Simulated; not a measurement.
PBE against B3LYP (VWN5) for H8Si5, multiplicity 1. Each level is taken at its own relaxed geometries (where no basis is named, def2-TZVP; DFT functionals carry a dispersion term only where D3 is named).

The structure compared is the lowest at B3LYP (VWN5) among those that both levels reach and that pass the checks made (modes over 15 cm⁻¹, clear bonding, no singlet with degenerate open orbitals and, where defined, T1 under 0.022 for singlets or 0.03 for open shells and <S²> within 0.1 of the pure value). Its geometry at B3LYP (VWN5):

```xyz
13

Si     2.3023     0.9344     0.0021
Si     0.4476    -0.3009    -0.7523
Si    -2.5780    -0.1488     0.4393
Si    -0.7459    -1.4896     0.9205
Si    -1.5174     0.8882    -1.1184
H      3.4320     0.0321     0.3420
H      1.9309     1.7110     1.2101
H      2.7618     1.8812    -1.0459
H      0.8714    -1.1572    -1.8956
H     -3.9462    -0.0533     1.0032
H     -0.1905    -1.3515     2.2924
H     -0.9073    -2.9413     0.6464
H     -1.8606     1.9955    -2.0437
```
Charge 0, spin multiplicity 1.

At PBE another end ([SiH2]1[SiH]2[SiH2][SiH]1[SiH2]2; D3h) lies 25.1 kcal/mol lower; it is left out because the other level gives no like end that passes the checks.

| quantity | PBE | B3LYP (VWN5) | PBE − B3LYP (VWN5) |
|---|---|---|---|
| [SiH3][Si]1([SiH3])[SiH]=[SiH]1 (C2v) above [SiH3][Si@@H]1[SiH]=[SiH][SiH2]1 (C1) (kcal/mol) | 23.5 | 23.8 | -0.3 |
| mean Si–H bond (Å) | 1.499 | 1.485 | +0.014 |
| shortest Si–Si bond (Å) | 2.162 | 2.151 | +0.011 |
| longest Si–Si bond (Å) | 2.369 | 2.374 | -0.005 |
| highest mode (cm⁻¹) | 2168 | 2223 | -55 |
| harmonic zero-point energy (kcal/mol) | 41.83 | 43.37 | -1.54 |

From some starts the two end differently, for example:
- [SiH3][SiH]1[SiH2][Si][SiH2]1: PBE gives [SiH2]1[SiH]2[SiH2][SiH]1[SiH2]2 (D3h minimum); B3LYP (VWN5) gives formed Si–H (bonds: 9 H–Si, 5 Si–Si) (Cs minimum, +4.9 kcal/mol above the structure compared).

Energy differences are electronic, without zero-point terms. The ab initio and DFT runs are restricted. Only some starts were tried; other isomers or loose complexes may lie lower. Modes are matched by rank, not by symmetry. 

B3LYP (VWN5) is itself an approximate functional, so these are differences between two approximations. Differences are taken before rounding.
Bonds are judged by distance (1.2 times the sum of covalent radii, 1.32 for bridging hydrogen, 1.5 where pieces are held stiffly; atoms across a flat four-ring of two O, N, S or halogen bridges, and doubly bridged s-block atoms, are not joined).
